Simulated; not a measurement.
Reactions of CH₄GeS₂ (`C[S][Ge][SH]`).

Program: an electronic-structure code. Geometries: PBE0-D4/def2-TZVP. ΔE: electronic, gas phase. CCSD(T)/CBS adds triple-zeta CCSD(T) − MP2 to the extrapolated MP2 energy (def2 sets, frozen cores). This one scheme is used for every species. Elements past krypton have def2 core potentials. For Ga, Ge, In outer-core shells are correlated without core-valence functions, which leaves a few kJ/mol of doubt a bond. Scalar relativity is left out up to krypton. One conformer a species, not always the lowest.

```tsv
reaction	CCSD(T)/CBS(def2) (eV)
`C[S][Ge][SH]` + H₂ → `[SH][GeH]` + CH₃SH	0.96
`C[S][Ge][SH]` + `CS[Si]O` → `C[S][Ge][S]C` + `O[Si]S`	?
`C[S][Ge][SH]` + `[OH][InH][OH]` → `C[S][GeH]` + `[OH][In]([OH])[SH]`	0.13
`C[S][Ge][SH]` + `OCCCF` → `C[S][Ge][OH]` + `FCCCS`	?
`C[S][Ge][SH]` + `[OH][In]([F])[F]` → `[OH][Ge][SH]` + `C[S][In]([F])[F]`	-0.52
`C[S][Ge][SH]` + `[F][Ga]([F])[Cl]` → `C[S][Ge][F]` + `[F][Ga]([SH])[Cl]`	-0.33
`C[S][Ge][SH]` + `[NH2][Ga]([Cl])[Cl]` → `C[NH][Ga]([Cl])[Cl]` + `[SH][Ge][SH]`	0.30
`C[S][Ge][SH]` + `NN` → `CNN` + `[SH][Ge][SH]`	?
`C[S][Ge][SH]` + CH₃OH → `C[O][Ge][S]C` + H₂S	0.19
```

(1) Fill in the missing values. (An estimate is asked.)

Largest T1 diagnostic: 0.018, for `[OH][In]([F])[F]`.

Answers

(1) Computed: `C[S][Ge][SH]` + `CS[Si]O` → `C[S][Ge][S]C` + `O[Si]S`: +0.07 eV; `C[S][Ge][SH]` + `OCCCF` → `C[S][Ge][OH]` + `FCCCS`: -0.22 eV; `C[S][Ge][SH]` + `NN` → `CNN` + `[SH][Ge][SH]`: +0.14 eV.

Wall-clock times of runs on species here: PBE0-D4/def2-TZVP vibrational analysis (22 runs), 0.15 s to 2.9 min each. They ran on 2 to 4 threads of various AMD EPYC, Arm Neoverse and Intel Xeon processors (where recorded), plus one NVIDIA H100 GPU for one of the runs. Some shared hosts and GPUs; development build.
